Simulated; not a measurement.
Polarisability of neutral radium, [Rn] 7s2, at imaginary frequency. Method: scalar-relativistic Kohn-Sham, LDA (Slater exchange, Perdew-Wang correlation), spin-polarised, spherical densities, finite nucleus; Fermi nuclear charge, rms radius 5.7211 fm; computed with a radial shooting solver on a logarithmic mesh with Libxc functionals. Response by self-consistent Sternheimer equations with the Hartree and adiabatic LDA kernel, the relativistic mass of each level held fixed and spin-orbit coupling left out.

w (hartree),alpha1(iw) (bohr^3),alpha2(iw) (bohr^5)
0.00266,218.2,6985
0.0143,214.5,6825
0.0360,196.0,6076
0.0697,154.2,4575
0.118,102.6,2956
0.186,62.11,1750
0.280,37.34,991.1
0.413,23.21,548.1
0.605,14.72,297.6
0.892,9.135,156.8
1.35,5.332,77.98
2.12,2.860,35.07
3.59,1.351,13.42
6.94,0.4938,3.913
17.5,0.1118,0.6592

Static values: alpha1 = 218.4 bohr^3 (32.36 angstrom^3; uncoupled 377.9), alpha2 = 6990 bohr^5, alpha3 = 188400 bohr^7. C6 = 4159, C8 = 619100, triple-dipole C9 = 647100 atomic units. One-pole (London) frequency 4 C6 / (3 alpha1^2) = 0.116 hartree, against 0.126 for minus the highest occupied eigenvalue. Recommended static value: 246 bohr^3 (Schwerdtfeger and Nagle, 2023 table).

Cost: the run behind this needed 2.4 s of wall time on one thread (processor not recorded).
